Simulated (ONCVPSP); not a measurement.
# Which change was made? (Am, ONCV)

- Element: americium (Am)
- Generator: ONCVPSP 4.0.1
- Type: optimised norm-conserving Vanderbilt (ONCV)
- Functional: PBE
- Relativity: scalar-relativistic
- Frozen core: [Xe] 4f14 5d10 5f7
- Valence charge: 10
- Reference configuration: 6s2 6p6 7s2
- Partial waves: 6s+7s: rc 2.45 bohr, ncon 3, nbas 8, qcut 5.1 1/bohr, 2 projectors; 6p: rc 2.35 bohr, ncon 3, nbas 7, qcut 5.3 1/bohr, 2 projectors, debl 2.8 Ha; d scattering state at 0.02 Ha: rc 2.60 bohr, ncon 3, nbas 6, qcut 3.6 1/bohr, 2 projectors, debl 2.3 Ha
- Local potential: polynomial inside 1.65 bohr (lpopt 4, dvloc0 0 Ha)
- Core correction: Teter function, fcfact 1.75, rcfact 1.7

In the d channel the program set the typed energies aside and used 0.050, 2.350 Ha.

Cutoffs, loose and tight: the cutoffs (Ha) at which the residual kinetic energy of the hardest occupied pseudo-wave falls to 1 and 0.1 mHa per electron. They do not see the model core or the augmentation charge, which bear on the density cutoff. Test errors are all-electron minus pseudo excitation energies from the reference, over the configurations 6s2 6p6 7s1; 6s2 6p6 7s0; 6s2 6p6 7s1.5; 6s2 6p6 6d1 7s0; variants that change the core or the reference have their own tests.

The base gives: outcome: generated, projector energies reset by the program; cutoff, loose: 8.2 Ha; cutoff, tight: 11 Ha; bound ghosts: none; GHOST(+) flags above zero: s; largest test error (meV): -192.

(1) After one change the result is: outcome: generated, projector energies reset by the program; cutoff, loose: 8.2 Ha; cutoff, tight: 11 Ha; bound ghosts: none; GHOST(+) flags above zero: s; largest test error (meV): -270. Which change was it?
A. core correction Teter function, fcfact 1.75, rcfact 0.94
B. core correction Teter function, fcfact 1.75, rcfact 1.84
C. core correction Teter function, fcfact 1.75, rcfact 1.58

Results:

(1) B. The others give: core correction Teter function, fcfact 1.75, rcfact 0.94 → outcome: generated, projector energies reset by the program; cutoff, loose: 8.2 Ha; cutoff, tight: 11 Ha; bound ghosts: none; GHOST(+) flags above zero: s; largest test error (meV): -71 | core correction Teter function, fcfact 1.75, rcfact 1.58 → outcome: generated, projector energies reset by the program; cutoff, loose: 8.2 Ha; cutoff, tight: 11 Ha; bound ghosts: none; GHOST(+) flags above zero: s; largest test error (meV): -139.

Timing: 4 timed runs behind this took 5.1 to 5.3 s of wall time each, on one thread (processor not recorded).
